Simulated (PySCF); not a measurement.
## Correlation energy of Po³⁺ (polonium, charge +3)

[Xe] 4f14 5d10 6s2 6p1, 2P determinant. Computed with PySCF 2.14 in cc-pVDZ-PP with ECP60MDF (4s3p2d, 23 functions), with scalar relativity through the core potential. Frozen: 5s2 5p6 5d10; 3 electrons correlated.

MP2 pair energies summed by pair of shells (mhartree):

| pair | energy | share (%) |
| --- | --- | --- |
| 6s-6s | -12.61 | 58.3 |
| 6s-6p | -9.03 | 41.7 |

Total MP2 correlation energy: -21.64 mhartree.

Same-spin part -1.60 and opposite-spin part -20.04 mhartree; SCS-MP2 scales them by 1/3 and 6/5 to -24.58 mhartree.

```csv
level,correlation energy (mhartree)
CCSD,-30.43
(T),-0.14
CCSD(T),-30.57
```

Diagnostics: T1 = 0.0050, D1 = 0.0112, largest double amplitude 0.073.

**Question.** Is a single reference adequate?

**Answer.** Mostly. T1 lies below 0.03, but a double amplitude of this size points to a near-degeneracy that CCSD handles and MP2 describes poorly.

One of the runs behind this, made with PySCF, took 0.08 s of wall time on one thread of Arm Neoverse V1. The host was shared with other jobs, which can slow a run. Work shared with other runs, such as the integrals, isn't counted.
